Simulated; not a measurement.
Reaction (ligand exchange at the Si–C bond): `O[SiH](O)C[SiH](O)Cl` + `N[SiH](O)F` → `O[Si@H](F)N[Si@H](O)Cl` + `C[SiH](O)O`

Calculated with an electronic-structure code (gas phase, PBE0-D4/def2-TZVP geometries, no zero-point term in ΔE). CCSD(T)/CBS adds triple-zeta CCSD(T) − MP2 to the extrapolated MP2 energy (def2 sets, frozen cores). This one scheme is used for every species. DFT in def2-TZVPP. B3LYP here is the variant with VWN-RPA as its local correlation; programs differ in this. One conformer a species, not always the lowest.

```csv
level,ΔE (kJ/mol),difference from CCSD(T)/CBS
PBE-D4,-37.4,7.9
r2SCAN-D4,-44.2,1.1
PBE0-D4,-40.3,5.0
B3LYP-D4,-46.4,-1.1
ωB97M-V,-43.3,2.0
B2PLYP,-50.3,-5.0
PBE,-40.8,4.5
PBE0,-43.3,2.0
HF/def2-TZVPP,-63.4,-18.1
MP2/def2-TZVPP,-45.7,-0.4
SCS-MP2/def2-TZVPP,-49.6,-4.3
CCSD/def2-TZVPP,-49.1,-3.8
CCSD(T)/def2-TZVPP,-46.4,-1.1
HF/CBS(def2),-64.6,-19.3
MP2/CBS(def2),-44.6,0.7
CCSD/CBS(def2),-48.0,-2.7
CCSD(T)/CBS,-45.3,0
```

Largest T1 diagnostic among the species: 0.011.

In def2-TZVPP, CCSD(T) changes the Hartree–Fock value by +17.0 kJ/mol (the triples alone add +2.7 kJ/mol) and MP2 changes it by +17.7 kJ/mol. The D4 term adds +5.5 kJ/mol with B3LYP and +3.1 kJ/mol with PBE0; it sums over pairs of atoms, weighted by their polarisabilities, and B3LYP, whose exchange is more repulsive, gets the larger term.

CCSD(T)/CBS has its own doubt, a few kJ/mol and more with outer-core shells, so smaller differences from it don't rank the levels.

Wall times of runs on species here (8 to 14 atoms): PBE0-D4/def2-TZVPP single point (4 runs), 1.9 to 9.5 s each on 2 threads, plus one NVIDIA H100 GPU for 2 of the runs; PBE0-D4/def2-TZVP vibrational analysis (2 runs), 80 s to 1.9 min each on 2 threads. The processor was AMD EPYC 7R13 (where recorded). Some hosts and some GPUs were shared with other jobs. The program was a development build.
